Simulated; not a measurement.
`F[SiH]1BCO1`, 9 atoms. Total charge 0; spin multiplicity 1. All runs use 2 threads of an Intel Xeon 6975P-C on a shared host. Correlated methods freeze the cores.

(1) How many basis functions does each run have, and how long does it take? direct RPA on PBE orbitals/def2-TZVPP energy; RKS PBE0-D4/def2-TZVP frequencies; RKS PBE0-D4/def2-SVP energy; RKS B3LYP-D4/def2-TZVPP energy and forces; RHF-CCSD(T)/def2-TZVPP energy; RKS ωB97M-V/def2-QZVPP energy; RKS PBE0-D4/def2-TZVP relaxation (9 steps); RKS LC-ωPBE/def2-TZVPP energy; RKS ωB97M-V/def2-SVP energy; RKS revPBE-D4/def2-TZVPP energy; RHF-MP2/def2-QZVPP energy; RHF-CCSD(T)/def2-SVP energy. (Estimate.)

## Answers

(1) Computed: Other jobs shared the machine, so times are rough.

```csv
level,job,functions,wall time,peak host memory (GiB)
RKS PBE0-D4/def2-SVP,energy,94,0.7 s,0.44
RKS LC-ωPBE/def2-TZVPP,energy,222,1.9 s,0.44
RKS revPBE-D4/def2-TZVPP,energy,222,2.2 s,0.28
RKS ωB97M-V/def2-SVP,energy,94,2.5 s,0.44
RHF-CCSD(T)/def2-SVP,energy,94,3.1 s,0.44
RKS B3LYP-D4/def2-TZVPP,energy and forces,222,3.6 s,0.56
direct RPA on PBE orbitals/def2-TZVPP,energy,222,5.5 s,0.49
RKS ωB97M-V/def2-QZVPP,energy,418,15 s,1.4
RHF-MP2/def2-QZVPP,energy,418,17 s,2.2
RKS PBE0-D4/def2-TZVP,relaxation (9 steps),185,25 s,0.44
RHF-CCSD(T)/def2-TZVPP,energy,222,43 s,3.9
RKS PBE0-D4/def2-TZVP,frequencies,185,100 s,0.48
```

B3LYP here is the variant with VWN-RPA as its local correlation; programs differ in this. LC-ωPBE has ω = 0.4 bohr⁻¹.
